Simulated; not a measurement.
`[SiH3]B(Cl)[SeH]` + `BC` → `CBB([SiH3])Cl` + H₂Se  (formal exchange of groups at a B–Se bond)

Computed with an electronic-structure code on PBE0-D4/def2-TZVP structures; ΔE is electronic, products minus reactants. CBS: MP2 limit from def2 TZ/QZ plus the TZ coupled-cluster correction, frozen cores. This one scheme is used for every species. DFT in def2-TZVPP. B3LYP here is the variant with VWN-RPA as its local correlation; programs differ in this. For Se outer-core shells are correlated without core-valence functions, which leaves a few kJ/mol of doubt a bond. Scalar relativity is left out up to krypton. One conformer a species, not always the lowest.

| level | ΔE (kcal/mol) |
| --- | --- |
| B3LYP-D4 | 19.9 |
| r2SCAN | 20.5 |
| PBE0 | 19.8 |
| SCS-MP2/def2-TZVPP | 23.1 |
| MP2/def2-QZVPP | 24.4 |
| SCS-MP2/def2-QZVPP | 23.2 |
| HF/CBS(def2) | 19.4 |
| MP2/CBS(def2) | 24.6 |

(1) What does CCSD(T)/CBS give? (An estimate is asked.)

Largest T1 diagnostic among the species: 0.013.

Results:

(1) The program gave: +21.7 kcal/mol. The listed levels differ from it by -1.8, -1.2, -1.9, 1.4, 2.7, 1.5, -2.3, 2.9 kcal/mol.

In def2-TZVPP, CCSD(T) changes the Hartree–Fock value by +1.8 kcal/mol (the triples alone add +0.7 kcal/mol) and MP2 changes it by +4.6 kcal/mol.

CCSD(T)/CBS has its own doubt, a few kJ/mol and more with outer-core shells, so smaller differences from it don't rank the levels.

Wall-clock times of runs on species here (3 to 12 atoms): PBE0-D4/def2-TZVPP single point (4 runs), 0.56 to 3 s each; CCSD(T)/def2-TZVPP single point (4 runs), 1.4 s to 1.7 min each. They ran on 2 to 4 threads of various AMD EPYC and Arm Neoverse processors (where recorded). Some hosts were shared, and the program was a development build.
